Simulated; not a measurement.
The numbers below are computed, except where a source is named.
All-electron atom: Ce3+ in [Kr] 4d10 4f1 5s2 5p5 5f1 (not the ground configuration).

Level of theory: non-relativistic Kohn-Sham, BLYP, spin-polarised, spherical densities, point nucleus; open shells are filled with parallel spins first (spin-orbit coupling, left out, can overturn this in heavy ions); relativity is left out, which matters for an element this heavy (a radial shooting solver on a logarithmic mesh with Libxc functionals).

Energy parts (hartree):
total: -8567.2417
kinetic: 8564.8187
electron-nucleus: -20220.0545
Hartree: 3289.9808
exchange-correlation: -201.9866

Orbitals (lengths in bohr, moments of r in powers of bohr; <r^-3> diverges for s and p1/2):
orbital  occ.  eigenvalue (hartree)   <1/r>  <r^-3>
1s up       1             -1408.823   57.47       -
1s down     1             -1408.821   57.47       -
2s up       1             -220.0055   13.27       -
2s down     1             -220.0040   13.27       -
2p up       3             -208.1621   13.29    6534
2p down     3             -208.1599   13.29    6534
3s up       1             -48.19995   4.921       -
3s down     1             -48.18483   4.922       -
3p up       3             -43.07794   4.854    1277
3p down     3             -43.06351   4.855    1277
3d up       5             -33.53330   4.738   212.9
3d down     5             -33.52210   4.738   213.0
4s up       1             -10.57563   2.081       -
4s down     1             -10.53909   2.081       -
4p up       3              -8.66453   1.988   274.6
4p down     3              -8.62781   1.988   274.5
4d up       5              -5.31221   1.783   37.93
4d down     5              -5.27476   1.783   37.94
5s up       1              -2.42326  0.8513       -
5s down     1              -2.37488  0.8499       -
5p up       3              -1.87653  0.7683   45.28
5p down     2              -1.83036  0.7650   44.86
4f up       1              -1.43113   1.302   4.918
4f down     0              -1.38988   1.305   4.939
5f up       1              -0.44065  0.3109  0.3144

The highest occupied level is 5f up at -11.991 eV. The configuration is held as typed, so some empty levels lie below it. The density falls to 0.001 e/bohr^3 at r = 4.49 bohr.

The calculation behind this took 0.19 s of wall time on one thread (processor not recorded).
